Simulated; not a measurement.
Born–Oppenheimer molecular dynamics of CH5AlCl2Si (10 atoms, charge 0, multiplicity 1). It starts from a relaxed structure.

These are results of RKS B3LYP-D4/STO-3G, not measurements.

* ensemble: NVT, Langevin thermostat
* time step: 0.25 fs
* steps asked: 266
* set temperature: 400 K
* friction: 0.02 /fs
* temperature schedule: 66 steps to 400 K, then 200 steps to 1200 K
* seed: 606250

Frames 5 fs apart, positions in Å, forces in eV/Å.

Velocities at 2.5 fs (Å/ps):

```
C 2.72 10.19 -4.88
Si 1.18 -1.93 3.25
Al 2.37 -6.15 0.84
Cl -7.39 0.13 -1.52
Cl 0.44 6.26 2.72
H 14.29 10.03 -15.71
H 9.27 -3.58 4.49
H 1.28 25.22 -0.48
H 5.88 0.73 -8.30
H -0.51 -1.76 0.38
```

```xyz
10
Properties=species:S:1:pos:R:3:forces:R:3 time_fs=2.5 energy_less_start_eV=0.031 T=335
C -0.755 0.239 1.370 -0.27 0.15 0.60
Si 0.282 0.776 -0.068 0.41 0.26 -0.65
Al 0.665 -0.950 -1.548 0.02 0.30 0.15
Cl -0.069 -2.865 -1.218 -0.04 -0.15 -0.01
Cl 1.773 -0.712 -3.296 0.00 -0.03 -0.02
H -0.230 -0.562 1.893 -0.20 -0.40 0.17
H -0.905 1.039 2.113 0.04 0.01 -0.25
H -1.750 -0.105 1.055 0.14 -0.15 0.10
H -0.378 1.861 -0.752 -0.07 0.10 -0.11
H 1.543 1.307 0.407 -0.03 -0.07 0.02
10
Properties=species:S:1:pos:R:3:forces:R:3 time_fs=7.5 energy_less_start_eV=0.144 T=343
C -0.750 0.292 1.360 0.10 -0.47 1.44
Si 0.291 0.773 -0.053 0.68 0.59 -1.56
Al 0.672 -0.979 -1.543 -0.10 0.99 0.50
Cl -0.106 -2.862 -1.224 -0.12 -0.46 -0.01
Cl 1.772 -0.678 -3.277 0.09 -0.10 -0.17
H -0.210 -0.557 1.804 -0.54 -0.04 0.48
H -0.862 1.077 2.136 0.10 -0.32 -0.44
H -1.738 -0.043 1.060 -0.38 -0.17 -0.03
H -0.358 1.880 -0.721 0.12 0.01 -0.19
H 1.553 1.267 0.455 0.04 -0.02 -0.03
10
Properties=species:S:1:pos:R:3:forces:R:3 time_fs=12.5 energy_less_start_eV=0.219 T=271
C -0.744 0.324 1.354 -0.49 -2.06 1.48
Si 0.312 0.772 -0.046 1.04 -0.13 -1.45
Al 0.675 -1.000 -1.540 -0.26 1.27 0.75
Cl -0.142 -2.866 -1.235 -0.11 -0.51 -0.03
Cl 1.768 -0.649 -3.259 0.20 -0.14 -0.34
H -0.249 -0.544 1.835 -0.38 0.15 0.02
H -0.757 1.085 2.139 -0.51 0.30 -0.14
H -1.759 -0.037 1.076 0.47 0.65 0.29
H -0.309 1.894 -0.681 0.07 0.38 -0.44
H 1.588 1.181 0.509 -0.04 0.10 -0.15
10
Properties=species:S:1:pos:R:3:forces:R:3 time_fs=17.5 energy_less_start_eV=0.136 T=402
C -0.729 0.327 1.363 -0.33 -0.43 1.09
Si 0.343 0.772 -0.048 0.33 -0.05 -1.43
Al 0.669 -1.002 -1.535 -0.30 1.05 0.72
Cl -0.182 -2.866 -1.249 -0.01 -0.29 -0.07
Cl 1.760 -0.626 -3.250 0.21 -0.17 -0.39
H -0.304 -0.543 1.874 -0.13 -0.14 0.15
H -0.730 1.141 2.084 -0.02 0.29 0.32
H -1.772 0.110 1.145 -0.29 -0.15 -0.34
H -0.223 1.947 -0.714 0.32 -0.31 0.10
H 1.605 1.113 0.558 0.22 0.21 -0.14
10
Properties=species:S:1:pos:R:3:forces:R:3 time_fs=22.5 energy_less_start_eV=0.238 T=395
C -0.721 0.322 1.381 -1.43 1.55 0.64
Si 0.371 0.780 -0.062 0.96 -1.07 0.11
Al 0.648 -0.982 -1.526 -0.31 0.29 0.41
Cl -0.208 -2.873 -1.258 0.17 0.16 -0.12
Cl 1.745 -0.610 -3.241 0.17 -0.20 -0.36
H -0.392 -0.590 1.913 -0.15 0.50 -0.05
H -0.704 1.226 2.034 0.63 -0.85 0.37
H -1.819 0.290 1.203 0.63 -0.76 -0.58
H -0.048 1.952 -0.770 -0.26 0.35 -0.03
H 1.671 1.060 0.565 -0.41 0.02 -0.40
10
Properties=species:S:1:pos:R:3:forces:R:3 time_fs=27.5 energy_less_start_eV=0.185 T=474
C -0.737 0.353 1.405 1.06 1.81 -0.57
Si 0.394 0.782 -0.076 -0.81 -0.36 0.05
Al 0.628 -0.965 -1.508 -0.34 -0.44 -0.06
Cl -0.228 -2.879 -1.273 0.29 0.48 -0.11
Cl 1.721 -0.591 -3.231 0.13 -0.21 -0.28
H -0.455 -0.570 1.897 0.02 -0.54 0.07
H -0.554 1.179 2.105 -0.17 -0.18 0.37
H -1.792 0.383 1.178 -0.67 -0.34 -0.25
H 0.052 1.991 -0.839 -0.18 -0.42 0.50
H 1.680 1.019 0.479 0.67 0.20 0.28
10
Properties=species:S:1:pos:R:3:forces:R:3 time_fs=32.5 energy_less_start_eV=0.245 T=306
C -0.738 0.410 1.397 1.23 0.04 -0.02
Si 0.410 0.788 -0.086 0.64 -0.61 1.27
Al 0.622 -0.966 -1.491 -0.45 -0.78 -0.29
Cl -0.242 -2.893 -1.291 0.38 0.70 -0.08
Cl 1.695 -0.570 -3.221 0.15 -0.22 -0.30
H -0.543 -0.595 1.834 -0.10 0.36 -0.52
H -0.412 1.123 2.193 -1.16 -0.19 -0.41
H -1.800 0.454 1.089 0.30 0.39 0.62
H 0.097 1.982 -0.793 -0.53 0.48 -0.26
H 1.761 1.056 0.419 -0.45 -0.18 0.00
10
Properties=species:S:1:pos:R:3:forces:R:3 time_fs=37.5 energy_less_start_eV=0.268 T=308
C -0.718 0.469 1.383 -0.12 -1.02 -1.67
Si 0.427 0.791 -0.094 -0.89 1.32 0.39
Al 0.619 -0.977 -1.471 -0.39 -0.74 -0.55
Cl -0.246 -2.900 -1.308 0.34 0.62 -0.01
Cl 1.681 -0.560 -3.209 0.11 -0.24 -0.21
H -0.617 -0.591 1.622 0.39 -0.05 0.92
H -0.564 1.129 2.202 0.70 0.48 1.33
H -1.775 0.550 1.166 -0.58 0.37 -0.72
H 0.025 2.029 -0.789 0.02 -0.71 0.13
H 1.752 1.094 0.348 0.42 -0.02 0.39
10
Properties=species:S:1:pos:R:3:forces:R:3 time_fs=42.5 energy_less_start_eV=0.315 T=462
C -0.714 0.506 1.348 -1.76 1.28 1.62
Si 0.435 0.805 -0.079 0.12 0.52 0.24
Al 0.624 -0.991 -1.448 -0.38 -0.20 -0.45
Cl -0.238 -2.896 -1.315 0.19 0.27 0.05
Cl 1.671 -0.560 -3.191 0.15 -0.23 -0.23
H -0.627 -0.531 1.616 -0.20 -0.97 0.59
H -0.623 1.107 2.311 0.65 -0.62 -1.41
H -1.797 0.692 1.085 1.17 -0.42 -0.24
H -0.088 1.968 -0.736 0.15 0.19 -0.46
H 1.806 1.072 0.303 -0.09 0.18 0.28
10
Properties=species:S:1:pos:R:3:forces:R:3 time_fs=47.5 energy_less_start_eV=0.411 T=318
C -0.725 0.549 1.351 -0.27 -2.68 0.01
Si 0.449 0.827 -0.055 1.28 -0.06 0.25
Al 0.640 -0.998 -1.440 -0.45 0.47 0.19
Cl -0.221 -2.885 -1.318 0.03 -0.08 0.08
Cl 1.671 -0.566 -3.173 0.35 -0.14 -0.57
H -0.658 -0.507 1.745 -0.49 0.72 -0.96
H -0.569 1.073 2.267 0.03 1.64 0.62
H -1.720 0.735 0.898 0.11 -0.18 0.93
H -0.168 1.953 -0.724 0.53 0.10 -0.32
H 1.860 1.077 0.376 -1.13 0.20 -0.22
10
Properties=species:S:1:pos:R:3:forces:R:3 time_fs=52.5 energy_less_start_eV=0.346 T=431
C -0.750 0.537 1.358 0.80 1.94 -0.16
Si 0.477 0.845 -0.046 -2.07 -1.33 -0.35
Al 0.641 -1.003 -1.435 -0.06 1.37 0.40
Cl -0.198 -2.864 -1.320 -0.31 -0.76 0.14
Cl 1.673 -0.573 -3.163 0.41 -0.12 -0.71
H -0.803 -0.439 1.763 0.21 -1.77 0.44
H -0.552 1.220 2.220 -0.46 -0.25 -0.73
H -1.709 0.744 0.894 -0.70 0.29 0.41
H -0.114 1.973 -0.752 0.54 -0.07 -0.01
H 1.750 1.075 0.445 1.62 0.70 0.59
10
Properties=species:S:1:pos:R:3:forces:R:3 time_fs=57.5 energy_less_start_eV=0.496 T=407
C -0.762 0.528 1.355 -2.11 -1.42 -0.45
Si 0.503 0.838 -0.042 0.63 -1.59 1.72
Al 0.640 -0.978 -1.428 0.15 1.16 0.27
Cl -0.177 -2.839 -1.331 -0.44 -0.95 0.20
Cl 1.682 -0.574 -3.145 0.52 -0.03 -0.90
H -0.872 -0.554 1.788 1.03 2.38 -0.46
H -0.606 1.318 2.093 0.13 -0.43 0.87
H -1.834 0.718 1.003 1.54 -0.07 -0.06
H 0.007 1.955 -0.712 -0.31 1.20 -0.87
H 1.861 1.168 0.502 -1.14 -0.24 -0.33
```

Of the whole run (66 fs, mean temperature of the second half 427 K): The schedule's set-point averaged 934 K over the second half and the system 427 K, so it lags behind the ramp. A run of 0.067 ps of so small a system gives no equilibrium averages. Limits of this set-up: minimal basis.

The run took 8 min on 1 thread of Arm Neoverse V1, on a shared host, peak memory 0.1 GiB.
